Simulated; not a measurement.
Start from `[OH][Ta]([OH])([OH])=[S]` and change one atom or group to get `[CH3][Ta]([OH])([OH])=[S]`.

PBE0-D4/def2-TZVP geometries, multiplicity 1. Each molecule was computed in one conformer, which needn't be the lowest.

Elements past krypton have def2 core potentials.

```csv
property,`[OH][Ta]([OH])([OH])=[S]`
size of the dipole moment (ωB97M-V/def2-TZVPP) / D,0.76
LUMO energy (PBE0/def2-TZVPP) / eV,-1.00
LUMO energy (B3LYP/def2-TZVPP) / eV,-1.21
HOMO–LUMO gap (PBE0/def2-TZVPP) / eV,6.56
size of the dipole moment (B3LYP/def2-TZVPP) / D,0.61
HOMO–LUMO gap (ωB97M-V/def2-TZVPP) / eV,10.71
```

(1) Give the same properties after the change, and the shifts. (An estimate is asked.)

Answers

(1) The calculation gave: 
| property | `[CH3][Ta]([OH])([OH])=[S]` | shift |
| --- | --- | --- |
| size of the dipole moment (ωB97M-V/def2-TZVPP) / D | 2.03 | 1.27 |
| LUMO energy (PBE0/def2-TZVPP) / eV | -1.16 | -0.16 |
| LUMO energy (B3LYP/def2-TZVPP) / eV | -1.37 | -0.16 |
| HOMO–LUMO gap (PBE0/def2-TZVPP) / eV | 6.27 | -0.29 |
| size of the dipole moment (B3LYP/def2-TZVPP) / D | 1.90 | 1.29 |
| HOMO–LUMO gap (ωB97M-V/def2-TZVPP) / eV | 10.48 | -0.23 |

With PBE0 the HOMO rises by 0.13 eV and the LUMO falls by 0.16 eV, so the gap narrows by about 0.29 eV. PBE moves the HOMO by 0.11 eV and ωB97M-V by 0.11 eV. The zero-point energy changes by 58.4 kJ/mol with +6 modes. Dipoles are sizes alone; their direction can turn.

B3LYP here is the variant with VWN-RPA as its local correlation; programs differ in this.

Wall-clock times of runs on species here (8 to 10 atoms): PBE0-D4/def2-TZVPP single point (2 runs), 1.4 to 4 s each; B97M-V/def2-TZVPP single point (2 runs), 3.5 to 14 s each; wB97M-V/def2-TZVPP single point (2 runs), 5.5 to 17 s each; PBE0-D4/def2-TZVP relaxation (2 runs), 9 to 28 s each; PBE0-D4/def2-TZVP vibrational analysis (2 runs), 57 s to 2.9 min each. They ran on 4 threads of AMD EPYC 9R45 (where recorded). Some hosts were shared with other jobs. The program was a development build.
